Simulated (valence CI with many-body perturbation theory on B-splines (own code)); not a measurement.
## Ds78+ in three bases

Computed by valence CI with perturbative core correlation (CI+MBPT): four valence electrons over a frozen Dirac-Fock core [Ar] 3d10, radial functions for each j: 9 s, 9 p, 8 d, 6 f, 3 g, 1 h, with the one-electron correlation potential Σ1 (screened to all orders), the two-electron term Σ2, the three-electron term Σ3, Breit, model QED; selected single and double excitations, second order for the rest, scaled by the run's own slope (own B-spline code, finite nucleus).

No measured spectrum was set against this ion. As an estimate, large intervals hold to a few tenths of a per cent, small ones and those within an open d or f shell to about a per cent.

The reference run has the lowest level (4s^2 4p1/2^2) J=0 and an ionisation energy of 7237.28 eV. Its largest variational space holds 20000 state functions.

Levels are named by their leading jj configuration (3d3/2^4 stands for four electrons in 3d with j = 3/2), which in mixed levels can hold well under half, so a name can repeat and another be missing.

Changed runs:
A. basis 6 s, 6 p, 5 d, 3 f, 1 g
B. basis 5 s, 5 p, 4 d, 2 f

Excitation energies of the reference run in cm⁻¹, and shifts in cm⁻¹:

```
                 Level  Reference      A      B
(4s^2 4p1/2 4p3/2) J=1    6855610   -192   -699
(4s^2 4p1/2 4p3/2) J=2    6910250    -69   -231
(4s 4p1/2^2 4p3/2) J=2    8506320   -182   -618
(4s 4p1/2^2 4p3/2) J=1    8698780    -73   -101
(4s^2 4p1/2 4d3/2) J=2    9168760   -107   -1.4
(4s^2 4p1/2 4d3/2) J=1    9447720   +203  +1416
(4s^2 4p1/2 4d5/2) J=2   10570300    -81   +229
(4s^2 4p1/2 4d5/2) J=3   10590100    +58   +807
(4s 4p1/2^2 4d3/2) J=1   10837700   -157    +17
(4s 4p1/2^2 4d3/2) J=2   10898000    -21   +549
(4s 4p1/2^2 4d5/2) J=3   12202800   -144    +62
(4s 4p1/2^2 4d5/2) J=2   12316800   +114  +1134
Ionisation energy (eV)    7237.28  -0.06  -0.20
```

Run times: 3 timed runs behind this took 24 to 48 s of wall time each, on one thread of Arm Neoverse V1. The hosts were shared with other jobs, which can slow a run.
